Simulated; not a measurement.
Consider the ligand exchange at the Si–O bond: `BO[SiH](C)C` + `BN` → `BN[SiH](C)C` + `BO`.

Program: an electronic-structure code. Geometries: PBE0-D4/def2-TZVP. ΔE: electronic, gas phase. CCSD(T)/CBS adds triple-zeta CCSD(T) − MP2 to the extrapolated MP2 energy (def2 sets, frozen cores). This one scheme is used for every species. Functionals use def2-TZVPP. B3LYP here is the variant with VWN-RPA as its local correlation; programs differ in this. One conformer a species, not always the lowest.

```csv
level,ΔE (eV)
B3LYP-D4,0.52
ωB97X-V,0.50
ωB97M-V,0.50
B3LYP,0.55
MP2/def2-QZVPP,0.48
SCS-MP2/def2-QZVPP,0.50
HF/CBS(def2),0.62
MP2/CBS(def2),0.48
```

(1) What does CCSD(T)/CBS give? (An estimate is asked.)

Largest T1 diagnostic among the species: 0.014.

Answers

(1) Computed: +0.49 eV. The listed levels differ from it by 0.03, 0.01, 0.01, 0.06, -0.01, 0.01, 0.13, -0.01 eV.

In def2-TZVPP, CCSD(T) changes the Hartree–Fock value by −0.13 eV (the triples alone add −0.02 eV) and MP2 changes it by −0.14 eV.

CCSD(T)/CBS has its own doubt, a few kJ/mol and more with outer-core shells, so smaller differences from it don't rank the levels.

Wall-clock times of runs on species here (5 to 15 atoms): PBE0-D4/def2-TZVPP single point (4 runs), 0.65 to 3.7 s each; CCSD(T)/def2-TZVPP single point (4 runs), 2.1 s to 12 min each. They ran on 2 to 4 threads of Arm Neoverse V1 or Arm Neoverse V2 (where recorded). Some hosts were shared, so the times are rough. The program was a development build.
